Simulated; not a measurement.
## Ligand exchange: HCl + Sn(CH3)3I → HI + Sn(CH3)3Cl

Gas-phase species: HCl (hydrogen chloride), singlet; Sn(CH3)3I (iodotrimethylstannane), singlet; HI (hydrogen iodide), singlet; Sn(CH3)3Cl, singlet. The partners trade Cl for I: H–Cl and Sn–I bonds give way to H–I and Sn–Cl.

Shapes, held fixed at every level: PBE0-D4/def2-TZVP. Programs: an electronic-structure code. The zero-point and thermal change to 298 K, harmonic and unscaled (PBE0-D4/def2-TZVP), is -3.4 kJ/mol.

```json
{"level": "HF/def2-TZVPP", "kind": "Hartree–Fock", "ΔH(298 K) (kJ/mol)": "+11.6", "less CCSD(T)/def2-TZVPP": "-2.9"}
{"level": "PBE-D4/def2-TZVPP", "kind": "GGA", "ΔH(298 K) (kJ/mol)": "+15.6", "less CCSD(T)/def2-TZVPP": "+1.1"}
{"level": "BHLYP-D4/def2-TZVPP", "kind": "global hybrid", "ΔH(298 K) (kJ/mol)": "+17.1", "less CCSD(T)/def2-TZVPP": "+2.6"}
{"level": "PBE0-D4/def2-TZVPP", "kind": "global hybrid", "ΔH(298 K) (kJ/mol)": "+17.8", "less CCSD(T)/def2-TZVPP": "+3.3"}
{"level": "wB97X-V/def2-TZVPP", "kind": "range-separated hybrid", "ΔH(298 K) (kJ/mol)": "+12.2", "less CCSD(T)/def2-TZVPP": "-2.3"}
{"level": "MP2/def2-TZVPP", "kind": "perturbation theory", "ΔH(298 K) (kJ/mol)": "+22.2", "less CCSD(T)/def2-TZVPP": "+7.7"}
{"level": "CCSD/def2-TZVPP", "kind": "coupled cluster or CI", "ΔH(298 K) (kJ/mol)": "+13.7", "less CCSD(T)/def2-TZVPP": "-0.8"}
{"level": "CCSD(T)/def2-TZVPP", "kind": "coupled cluster or CI", "ΔH(298 K) (kJ/mol)": "+14.5", "less CCSD(T)/def2-TZVPP": "0.0"}
```

The highest level, CCSD(T)/def2-TZVPP, gives ΔH(298 K) = +14.5 kJ/mol; the levels span +11.6 to +22.2. The column of differences is taken from that level and isn't an error. No measured value is set beside it here. For atoms past krypton def2 sets carry core potentials with scalar relativity. Outer-core shells of I, Sn are correlated, in sets that cover them unevenly.

Cost: 24 timed runs behind this (inputs of 2 to 14 atoms) took 0.2 s to 4.2 min of wall time each (median 4.2 s), on 2 threads of AMD EPYC 7R13 (where recorded), plus one NVIDIA H100 GPU for 12 of the runs. For example: BHLYP-D4/def2-TZVPP single point (4 runs), 0.25 to 8.5 s each on 2 threads, plus one NVIDIA H100 GPU for 2 of the runs; PBE0-D4/def2-TZVP vibrational analysis (4 runs), 1.5 s to 4.2 min each on 2 threads, plus one NVIDIA H100 GPU for 2 of the runs. The times give a sense of scale, and aren't a controlled comparison. Some hosts and some GPUs were shared, and the program was a development build.
